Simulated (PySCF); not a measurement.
H$_{2}$Te, triplet, at the geometry of the source list (a higher spin typed on purpose: for a closed-shell molecule this is an excited state) (core potentials on Te).

PySCF was given this input:
```python
from pyscf import gto, scf, dft

mol = gto.M(
    atom='''
Te   -0.00170000    0.78910000    0.00000000
H    -1.13910000   -0.39800000    0.00000000
H     1.14080000   -0.39100000    0.00000000
''',
    basis='def2-svp',
    ecp={'Te': 'def2-svp'},
    spin=2,
    verbose=3,
)

mf = dft.ROKS(mol)
mf.xc = 'pbe0'
mf.kernel()
```

Problem. Give the Mulliken (on the basis functions themselves) charges in atom order at the level PBE0/def2-SVP.

Solution. Te1 0.18, H2 -0.09, H3 -0.09

Problem. What is the computed dipole moment (PBE0/def2-SVP)?

Solution. 0.05 D

These values belong to the state on which the SCF converged, which isn't shown to be the lowest.
